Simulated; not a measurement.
Harmonic frequencies (cm⁻¹) at PBE0-D4/def2-TZVP from the program: 112, 165, 186, 341, 461, 643, 643, 759, 884, 894, 920, 934, 938, 951, 966, 1035, 1095, 1128, 1171, 1215, 1233, 1282, 1452, 1474, 1645, 2212, 2214, 2227, 3056, 3063, 3098, 3114, 3188.

(1) Which molecule is it?
A. `C=CC1C[SiH2]1`
B. `C=C1CC1[SiH3]`
C. `CC#CC[SiH3]`
D. `[SiH3]C1=CCC1`

Answers

(1) D.

Wall times of runs on species here: PBE0-D4/def2-TZVP vibrational analysis (4 runs), 2.3 to 3.4 min each. They ran on 4 threads of various Arm Neoverse and Intel Xeon processors. Shared hosts; development build.
